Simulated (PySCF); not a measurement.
From one molecule to another.

First species: 5-fluoro-m-xylene, C₈H₉F.
SMILES: `Cc1cc(C)cc(F)c1`

Second species: CH8Ge2SSe.
SMILES: `[GeH2]([Se][GeH3])[S]C`

Levels: PBE0/def2-SVPD for dipole moment, HOMO energy, LUMO energy, HOMO–LUMO gap, static isotropic polarisability and electronic spatial extent ⟨r²⟩ about the centre of nuclear charge; TDDFT PBE0/def2-SVPD for lowest singlet excitation; PBE0-D3(BJ)/def2-SVP for rotational constant A and rotational constant C. Geometries: PBE0-D3(BJ)/def2-SVP. Each species is one conformer at its optimised geometry, gas phase, non-relativistic unless stated; the electronic structure was computed with PySCF and density fitting.

Dipoles, sizes and rotational constants follow the conformer. The torsions of the flexible species, by atom-mapped SMILES:
- `[CH3:1][S:2][GeH2:3][Se:4][GeH3:5]`: C1–S2–Ge3–Se4 -55°, S2–Ge3–Se4–Ge5 -49°

Values for the first species:

| Item | Value |
| --- | --- |
| Dipole moment | 1.90 D |
| HOMO energy | -6.97 eV |
| LUMO energy | -0.40 eV |
| HOMO–LUMO gap | 6.57 eV |
| Lowest singlet excitation | 5.25 eV |
| Static isotropic polarisability | 94.5 au |
| Electronic spatial extent ⟨r²⟩ about the centre of nuclear charge | 1288 bohr² |
| Rotational constant A | 1.760 GHz |
| Rotational constant C | 0.886 GHz |

Task: Estimate the same properties for the second species, and the change in each.

Result: 
```csv
property,first,second,second less first
dipole moment,1.90 D,0.67 D,-1.23 D
HOMO energy,-6.97 eV,-6.90 eV,+0.07 eV
LUMO energy,-0.40 eV,-0.78 eV,-0.38 eV
HOMO–LUMO gap,6.57 eV,6.12 eV,-0.45 eV
lowest singlet excitation,5.25 eV,4.82 eV,-0.43 eV
static isotropic polarisability,94.5 au,126.5 au,+32.0 au
electronic spatial extent ⟨r²⟩ about the centre of nuclear charge,1288 bohr²,1926 bohr²,+638 bohr²
rotational constant A,1.760 GHz,1.281 GHz,-0.479 GHz
rotational constant C,0.886 GHz,0.564 GHz,-0.322 GHz
```

On the first: S1 lies 1.32 eV below the HOMO–LUMO gap; its leading configuration is HOMO→LUMO, weight 0.62, beside HOMO−1→LUMO+1, weight 0.37. The 6 singlets span 5.25 to 6.78 eV, and their oscillator strengths add up to 1.17.

On the second: The polarisability is 18.75 Å³ as a volume (1 au = 0.148185 Å³), or 0.99 au for each of the 128 electrons. The calculation is non-relativistic and has no spin–orbit coupling, an omission that weighs most on germanium and selenium.

Wall time of the runs with 13 to 18 atoms in the input: TDDFT PBE0/def2-SVPD (2 runs), 2.1 to 2.5 min each; PBE0-D3(BJ)/def2-SVP geometry optimisation (2 runs), 1.9 to 3.5 min each. They ran on one thread (processor not recorded). This isn't a like-for-like benchmark.
